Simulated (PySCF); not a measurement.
**Working out the ionisation energy of Zr**

Zr [Kr] 4d2 5s2 (3F) → Zr⁺ [Kr] 4d2 5s1 (4F). All numbers are calculated (PySCF 2.14, scalar relativity by spin-free X2C-1e, in x2c-TZVPPall). Frozen: [Kr]. Energies in hartree (1 hartree = 27.21139 eV):

```json
{"part": "UHF", "Zr (lower)": "-3596.185017", "Zr⁺ (upper)": "-3595.994383"}
{"part": "CCSD correlation", "Zr (lower)": "-0.057149", "Zr⁺ (upper)": "-0.015218"}
{"part": "(T)", "Zr (lower)": "-0.002985", "Zr⁺ (upper)": "-0.000130"}
```

Question: What does Hartree-Fock give?

Answer: (-3595.994383) − (-3596.185017) = 0.190634 hartree = 5.187 eV.

Question: What do CCSD and CCSD(T) give?

Answer: The CCSD correlation energies differ by 0.041931 hartree = 1.141 eV and the triples by 0.002855 hartree = 0.078 eV, so CCSD gives 6.328 eV and CCSD(T) 6.406 eV.

Measured between the centres of the two terms (NIST): 6.639 eV, so CCSD(T) (valence) is off by -0.233 eV.

What remains against the reference includes basis incompleteness, the frozen core and higher excitations.
